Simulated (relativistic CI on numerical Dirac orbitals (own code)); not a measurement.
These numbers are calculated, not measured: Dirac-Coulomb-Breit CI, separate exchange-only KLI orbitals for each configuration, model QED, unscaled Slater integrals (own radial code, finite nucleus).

Configurations in the expansion (outside the closed core [Kr]): 4d¹⁰4f¹⁴5s², 4d¹⁰4f¹⁴5s5p, 4d¹⁰4f¹⁴5s5d, 4d¹⁰4f¹⁴5s5f, 4d¹⁰4f¹⁴5s5g, 4d¹⁰4f¹⁴5p5d, 4d¹⁰4f¹³5s²5p, 4d¹⁰4f¹⁴5s6s, 4d¹⁰4f¹³5s²5d, 4d¹⁰4f¹⁴5p5g, 4d¹⁰4f¹⁴5d5f, 4d¹⁰4f¹⁴5s6p, 4d¹⁰4f¹³5s²5f, 4d¹⁰4f¹⁴5s6d, 4d⁹4f¹⁴5s²5p, 4d¹⁰4f¹³5s²6s, 4d¹⁰4f¹⁴5s6f, 4d¹⁰4f¹⁴5p², 4d¹⁰4f¹³5p³, 4d¹⁰4f¹⁴5d², 4d¹⁰4f¹³5p5d², 4d¹⁰4f¹⁴5f², 4d¹⁰4f¹³5p5f², 4d¹⁰4f¹⁴5p5f, 4d¹⁰4f¹³5p²5f, 4d¹⁰4f¹⁴5g², 4d¹⁰4f¹³5p5g², 4d¹⁰4f¹⁴5d5g, 4d¹⁰4f¹³5p5d5g. Double excitations out of closed p, d and f shells are left out; levels of such configurations are missing from the list, as are those of other unlisted configurations, and high levels can miss mixing partners. These lack a partner that the ground configuration has and come out too high: 4d¹⁰4f¹³5s²5d, 4d⁹4f¹⁴5s²5p, 4d¹⁰4f¹³5s²6s, 4d¹⁰4f¹³5s²5f.

At this charge energies of transitions that change n are usually good to better than 1 %, and those within a shell (Δn = 0) to a few per cent.

Outline of the computed level scheme of Bh XLVI. Lowest level of each configuration: 4d¹⁰4f¹⁴5s² ¹S0 at 0.000 eV; 4d¹⁰4f¹⁴5s5p ³P°0 at 91.058 eV; 4d¹⁰4f¹⁴5p² ³P0 at 204.626 eV; 4d¹⁰4f¹³5s²5p ³D3 at 424.444 eV; 4d¹⁰4f¹⁴5s5d ³D1 at 453.519 eV; 4d¹⁰4f¹⁴5p5d ³F°2 at 550.861 eV; 4d¹⁰4f¹⁴5s5f ³F°2 at 679.598 eV; 4d¹⁰4f¹⁴5p5f ³G3 at 777.312 eV; 4d¹⁰4f¹³5s²5d ³P°2 at 785.955 eV.

Some strong electric-dipole decays among the lowest 45 levels: 4d¹⁰4f¹⁴5p5d ³D°1 → 4d¹⁰4f¹⁴5p² ³P0 (4.7e+12 s⁻¹); 4d¹⁰4f¹⁴5p² ¹S0 → 4d¹⁰4f¹⁴5s5p ¹P°1 (4.1e+12 s⁻¹); 4d¹⁰4f¹³5s²5d ³H°5 → 4d¹⁰4f¹³5s²5p ³G4 (3.7e+12 s⁻¹); 4d¹⁰4f¹⁴5s5d ³D2 → 4d¹⁰4f¹⁴5s5p ³P°1 (3.4e+12 s⁻¹); 4d¹⁰4f¹³5s²5d ³P°2 → 4d¹⁰4f¹³5s²5p ³D3 (3.2e+12 s⁻¹); 4d¹⁰4f¹⁴5s5p ¹P°1 → 4d¹⁰4f¹⁴5s² ¹S0 (3.0e+12 s⁻¹); 4d¹⁰4f¹⁴5p5d ³F°3 → 4d¹⁰4f¹⁴5p² ¹D2 (2.8e+12 s⁻¹); 4d¹⁰4f¹⁴5p5d ³F°3 → 4d¹⁰4f¹⁴5s5d ³D2 (2.5e+12 s⁻¹).

LS names give the leading component of a level, which can be under half, so a name can repeat, a term be missing and a line seem to break the LS rules.

Time and hardware: the run behind this took 6.5 s of wall time on one thread of Arm Neoverse V2. The host was shared with other jobs, which can slow a run.
